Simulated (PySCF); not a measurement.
Isomers of CH10GeOSi2 and their computed core-level spectra.

The calculation used delta-SCF UKS SCAN, pcX-2 on the ionised atom, pcseg-1 elsewhere, spin-free X2C in PySCF. Geometries: PBE0-D3(BJ)/def2-SVP; isolated species, one conformer each.

Line lists (1s up to Mg, 2p3/2 beyond, nothing for Ge; areas count atoms within a level, one atom standing for each set equivalent by bonding):
1. C 1s: 292.06 eV; O 1s: 537.36 eV; Si 2p3/2: 106.32 (area 1), 106.58 (area 1) eV
2. C 1s: 290.14 eV; O 1s: 538.29 eV; Si 2p3/2: 106.16 (area 1), 106.71 (area 1) eV
3. C 1s: 290.11 eV; O 1s: 537.18 eV; Si 2p3/2: 106.69 (area 1), 107.18 (area 1) eV
4. C 1s: 289.99 eV; O 1s: 537.74 eV; Si 2p3/2: 107.22 (area 1), 107.49 (area 1) eV

Structures:
A. `[SiH3]O[SiH2][CH2][GeH3]`
B. `[SiH3][CH2][GeH2][O][SiH3]`
C. `C[O][GeH2][SiH2][SiH3]`
D. `C[SiH2][Si@H](O)[GeH3]`

Which list belongs to which compound?

- 1 = C: another candidate has the same counts of sites, so positions decide. C 1s: 292.06 methoxy carbon; O 1s: 537.36 oxygen bonded to C and Ge; Si 2p3/2: 106.32 SiH2 silicon, 106.58 SiH3 silicon.
- 2 = D: another candidate has the same counts of sites, so positions decide. C 1s: 290.14 Si-methyl carbon; O 1s: 538.29 silanol oxygen; Si 2p3/2: 106.16 SiH2 silicon, 106.71 oxygen-bound silicon.
- 3 = B: another candidate has the same counts of sites, so positions decide. C 1s: 290.11 sp3 carbon bound to silicon; O 1s: 537.18 oxygen bonded to Ge and Si; Si 2p3/2: 106.69 SiH3 silicon, 107.18 oxygen-bound silicon.
- 4 = A: another candidate has the same counts of sites, so positions decide. C 1s: 289.99 sp3 carbon bound to silicon; O 1s: 537.74 siloxane oxygen; Si 2p3/2: 107.22 oxygen-bound silicon, 107.49 oxygen-bound silicon.

Spin–orbit and ligand-field terms were added within each 2p shell after the spin-free SCF.

Cost: 4 timed runs behind this (inputs of 15 atoms) needed 47 to 85 s of wall time each, on one thread of various Arm Neoverse processors. The hosts were shared, so the times are rough.
